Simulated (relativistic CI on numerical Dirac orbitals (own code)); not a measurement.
Crystal-field levels of Hs6+, 6d2

Calculated by Dirac-Coulomb-Breit CI, separate exchange-only KLI orbitals for each configuration, a model potential for QED, valence Slater integrals scaled by 0.85, one configuration in a parametric crystal field (own radial code).

Field parameters in Wybourne normalisation: Oh B⁴₀ = 21Dq, B⁴₄ = √(5/14) B⁴₀. The field is a parameter set, without covalency.

S is read from ⟨S²⟩ = S(S + 1).

Levels (cm⁻¹, degeneracy): 0 (2), 975 (3), 12949 (1), 14723 (3), 21340 (3), 22646 (2), 39683 (1), 44144 (1), 46281 (3), 48426 (3), 49333 (2), 53714 (1).

(1) Which field gives this pattern?
A. Oh, 10Dq = 20100 cm⁻¹
B. Oh, 10Dq = 29000 cm⁻¹
C. Oh, 10Dq = 11150 cm⁻¹
D. Oh, 10Dq = 37950 cm⁻¹

Answers

(1) D. Oh, 10Dq = 37950 cm⁻¹, ground level with S = 0.91.
